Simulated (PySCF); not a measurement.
CHF$_{2}$, charge +1, singlet, at a GFN2-xTB geometry (a state made from the parent by changing its charge); CASCI(4,6)/STO-3G run with PySCF.

Here is a job for PySCF.
```python
from pyscf import gto, scf, mcscf
import numpy

mol = gto.M(
    atom='''
F    -1.05892670   -0.21216398    0.00558736
C     0.00489884    0.41835995    0.00415199
F     1.05367012   -0.23674659   -0.01004255
H     0.01791615    1.53003546    0.01518476
''',
    basis='sto-3g',
    charge=1,
    verbose=4,
)

mf = scf.RHF(mol)
mf.kernel()
mc = mcscf.CASCI(mf, 6, 4)
mc.fix_spin_(ss=0.0)
mc.kernel()
occ = numpy.linalg.eigvalsh(mc.fcisolver.make_rdm1(mc.ci, mc.ncas, mc.nelecas))[::-1]
ss = mc.fcisolver.spin_square(mc.ci, mc.ncas, mc.nelecas)[0]
print('natural occupations', occ.round(4), ' <S^2>', round(ss, 4))
```

Predict the main parts of the log of this PySCF run.


```
PySCF version 2.14.0

[INPUT] verbose = 4
[INPUT] num. atoms = 4
[INPUT] num. electrons = 24
[INPUT] charge = 1
[INPUT] spin (= nelec alpha-beta = 2S) = 0
[INPUT] symmetry False subgroup None
[INPUT] Mole.unit = angstrom
[INPUT] Symbol           X                Y                Z      unit          X                Y                Z       unit  Magmom
[INPUT]  1 F     -1.058926700000  -0.212163980000   0.005587360000 AA   -2.001081448989  -0.400931815698   0.010558580159 Bohr   0.0
[INPUT]  2 C      0.004898840000   0.418359950000   0.004151990000 AA    0.009257465928   0.790585726987   0.007846123972 Bohr   0.0
[INPUT]  3 F      1.053670120000  -0.236746590000  -0.010042550000 AA    1.991147952438  -0.447386216025  -0.018977669092 Bohr   0.0
[INPUT]  4 H      0.017916150000   1.530035460000   0.015184760000 AA    0.033856616707   2.891347980273   0.028695037667 Bohr   0.0

nuclear repulsion = 74.0085973297549
number of shells = 10
number of NR pGTOs = 48
number of NR cGTOs = 16
basis = sto-3g
ecp = {}

******** <class 'pyscf.scf.hf.RHF'> ********
method = RHF
initial guess = minao
damping factor = 0
level_shift factor = 0
DIIS = <class 'pyscf.scf.diis.CDIIS'>
diis_start_cycle = 1
diis_space = 8
diis_damp = 0
SCF conv_tol = 1e-09
SCF conv_tol_grad = None
SCF max_cycles = 50
direct_scf = True
direct_scf_tol = 1e-13
Set gradient conv threshold to 3.16228e-05
Initial guess from minao.
init E= -234.62906568373
  HOMO = -0.473491154307761  LUMO = 0.101191850374639  gap/eV = 15.63792
cycle= 1 E= -233.596611810807  delta_E= 1.03  |g|= 0.665  |ddm|= 2.48
  HOMO = -0.843427918871238  LUMO = -0.269923255335971  gap/eV = 15.60586
cycle= 2 E= -233.732321394851  delta_E= -0.136  |g|= 0.253  |ddm|=  1.1
  HOMO = -0.884160153387051  LUMO = -0.192767199203246  gap/eV = 18.81376
cycle= 3 E= -233.74999882341  delta_E= -0.0177  |g|= 0.0272  |ddm|= 0.274
  HOMO = -0.883213757181664  LUMO = -0.181212106825274  gap/eV = 19.10244
cycle= 4 E= -233.750413061048  delta_E= -0.000414  |g|= 0.00471  |ddm|= 0.063
  HOMO = -0.883476082306884  LUMO = -0.183235457462015  gap/eV = 19.05452
cycle= 5 E= -233.750429598723  delta_E= -1.65e-05  |g|= 0.0016  |ddm|= 0.0115
  HOMO = -0.883477356173634  LUMO = -0.182910195337531  gap/eV = 19.06340
cycle= 6 E= -233.750431389073  delta_E= -1.79e-06  |g|= 0.000256  |ddm|= 0.00414
  HOMO = -0.88337788671687  LUMO = -0.182966112184508  gap/eV = 19.05918
cycle= 7 E= -233.750431447821  delta_E= -5.87e-08  |g|= 1.58e-05  |ddm|= 0.000798
  HOMO = -0.883378308611785  LUMO = -0.182966901471679  gap/eV = 19.05917
cycle= 8 E= -233.750431447948  delta_E= -1.27e-10  |g|= 1.85e-06  |ddm|= 3.47e-05
  HOMO = -0.883377946118622  LUMO = -0.182967036036793  gap/eV = 19.05915
Extra cycle  E= -233.75043144795  delta_E= -1.71e-12  |g|= 7.37e-07  |ddm|= 3.4e-06
converged SCF energy = -233.75043144795

******** <class 'pyscf.mcscf.casci.CASCI'> ********
CAS (2e+2e, 6o), ncore = 10, nvir = 0
natorb = False
canonicalization = True
sorting_mo_energy = False
******** <class 'pyscf.fci.addons.SpinPenaltyFCISolver'> ********
max. cycles = 200
conv_tol = 1e-08
davidson only = True
linear dependence = 1e-12
level shift = 0.001
max iter space = 12
nroots = 1
pspace_size = 400
spin = None
Density matrix diagonal elements [1.97560462e+00 1.99013810e+00 2.45087004e-02 2.35911072e-03
 6.42001729e-03 9.69456765e-04]
CASCI converged
CASCI E = -233.774471410751  E(CI) = -6.61769341667249  S^2 = 0.0000000
natural occupations [1.9903e+00 1.9756e+00 2.4500e-02 6.4000e-03 2.9000e-03 3.0000e-04]  <S^2> 0.0
```
